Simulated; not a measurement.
Th V, 86 electrons, occupied as [Rn]. Calculated with a radial shooting solver on a logarithmic mesh with Libxc functionals: Dirac Kohn-Sham, BLYP, spin-unpolarised, spherical densities, point nucleus.

Normalised radial functions P(r) = r R(r) (large component), r in bohr:

r,5d3/2,6s1/2
0.0005596,0.0000,0.0423
0.0006462,0.0000,0.0467
0.0007523,0.0000,0.0518
0.0008689,0.0000,0.0570
0.001003,0.0001,0.0625
0.001168,0.0001,0.0688
0.001349,0.0001,0.0751
0.001571,0.0002,0.0821
0.001814,0.0002,0.0890
0.002095,0.0003,0.0959
0.002439,0.0004,0.1032
0.002816,0.0006,0.1098
0.003253,0.0008,0.1159
0.003786,0.0012,0.1214
0.004373,0.0017,0.1253
0.00505,0.0024,0.1273
0.005879,0.0034,0.1268
0.00679,0.0047,0.1231
0.007904,0.0068,0.1150
0.009129,0.0096,0.1024
0.01054,0.0135,0.0846
0.01227,0.0192,0.0594
0.01417,0.0268,0.0295
0.01637,0.0372,-0.0060
0.01906,0.0522,-0.0481
0.02201,0.0712,-0.0901
0.02542,0.0960,-0.1305
0.02959,0.1298,-0.1664
0.03417,0.1698,-0.1878
0.03978,0.2207,-0.1903
0.04594,0.2759,-0.1679
0.05306,0.3351,-0.1182
0.06177,0.3958,-0.0376
0.07134,0.4428,0.0573
0.08239,0.4679,0.1550
0.09591,0.4556,0.2374
0.1108,0.3937,0.2709
0.129,0.2657,0.2371
0.1489,0.0863,0.1334
0.172,-0.1338,-0.0247
0.2002,-0.3752,-0.2080
0.2312,-0.5648,-0.3398
0.267,-0.6654,-0.3761
0.3109,-0.6302,-0.2770
0.359,-0.4459,-0.0652
0.4146,-0.1327,0.2029
0.4827,0.2815,0.4489
0.5575,0.6763,0.5540
0.649,1.0104,0.4691
0.7495,1.1887,0.2084
0.8656,1.2103,-0.1622
1.008,1.0841,-0.5618
1.164,0.8739,-0.8473
1.344,0.6343,-0.9816
1.565,0.4028,-0.9508
1.807,0.2330,-0.7970
2.087,0.1189,-0.5848
2.429,0.0503,-0.3649
2.806,0.0189,-0.2021
3.266,0.0056,-0.0919
3.772,0.0014,-0.0365
4.357,0.0003,-0.0119
5.072,0.0000,-0.0028
5.857,0.0000,-0.0006

5d3/2: eigenvalue -127.28 eV, 2 radial nodes at r = 0.158, 0.436 bohr, <r> = 0.913 bohr, 90 % of the charge inside 1.33 bohr. 6s1/2: eigenvalue -77.870 eV, 5 radial nodes at r = 0.0160, 0.0655, 0.168, 0.372, 0.815 bohr, <r> = 1.52 bohr, 90 % of the charge inside 2.14 bohr.

Run time: the calculation behind this took 0.23 s (wall time) on one thread (processor not recorded).
